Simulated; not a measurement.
Calculated with an electronic-structure code (gas phase, PBE0-D4/def2-TZVP geometries, no zero-point term in ΔE). CCSD(T)/CBS is the MP2 limit (def2-TZVPP, def2-QZVPP) plus CCSD(T) − MP2 in def2-TZVPP, frozen cores. This one scheme is used for every species. Functionals use def2-TZVPP. Each species was taken in one conformer, which may not be the lowest.

`NBOCN` + `CF` → `NBOCCF` + NH₃  (formal exchange of groups at a C–N bond)

`NBOCN`:

```xyz
12

N     0.917   -0.593    2.172
B     0.591    0.123    1.017
O    -0.600   -0.140    0.395
C    -0.871    0.458   -0.847
N    -0.191   -0.246   -1.903
H     1.759   -0.427    2.692
H     0.330   -1.319    2.545
H     1.330    0.975    0.606
H    -1.965    0.459   -0.939
H    -0.522    1.497   -0.860
H    -0.664   -1.108   -2.142
H    -0.114    0.322   -2.735
```

`CF`:

```xyz
5

C    -0.060    0.009   -0.007
F     1.291   -0.205    0.149
H    -0.419   -0.576   -0.856
H    -0.234    1.072   -0.189
H    -0.578   -0.300    0.903
```

`NBOCCF`:

Cartesian coordinates in Å:
```
N -2.496 0.714 -0.041
B -1.363 -0.062 -0.296
O -0.349 -0.067 0.623
C 0.848 -0.755 0.376
C 1.966 0.197 0.054
F 1.752 0.792 -1.175
H -3.275 0.753 -0.671
H -2.588 1.292 0.776
H -1.293 -0.728 -1.293
H 0.728 -1.469 -0.447
H 1.123 -1.314 1.278
H 2.919 -0.341 0.011
H 2.026 0.990 0.805
```

NH₃:

Cartesian coordinates in Å:
```
N -0.004 0.185 0.213
H 0.547 -0.635 0.437
H -0.935 -0.138 -0.022
H 0.392 0.588 -0.627
```

| level | ΔE (kJ/mol) |
| --- | --- |
| ωB97X-V | -35.7 |
| ωB97M-V | -37.5 |
| r2SCAN | -37.4 |
| CCSD/def2-TZVPP | -36.3 |

(1) What does CCSD(T)/CBS give? (Best estimate.)

Largest T1 diagnostic among the species: 0.012.

## Answers

(1) Computed: -38.0 kJ/mol. The listed levels differ from it by 2.3, 0.5, 0.6, 1.7 kJ/mol.

In def2-TZVPP, CCSD(T) changes the Hartree–Fock value by −6.8 kJ/mol (the triples alone add −0.5 kJ/mol) and MP2 changes it by −7.6 kJ/mol.

CCSD(T)/CBS has its own doubt, a few kJ/mol and more with outer-core shells, so smaller differences from it don't rank the levels.

Wall times of runs on species here (4 to 13 atoms): PBE0-D4/def2-TZVPP single point (4 runs), 0.46 to 2.5 s each on 2 to 4 threads; wB97X-V/def2-TZVPP single point (4 runs), 1.8 to 7 s each on 2 to 4 threads; wB97M-V/def2-TZVPP single point (4 runs), 1.9 to 10 s each on 2 to 4 threads; CCSD(T)/def2-QZVPP single point (2 runs), 10 to 16 s each on 2 threads; MP2/def2-QZVPP single point (2 runs), 20 to 24 s each on 4 threads; CCSD(T)/def2-TZVPP single point (4 runs), 1.5 s to 4.7 min each on 2 to 4 threads. They ran on various AMD EPYC and Arm Neoverse processors (where recorded). Some hosts were shared with other jobs. The program was a development build.
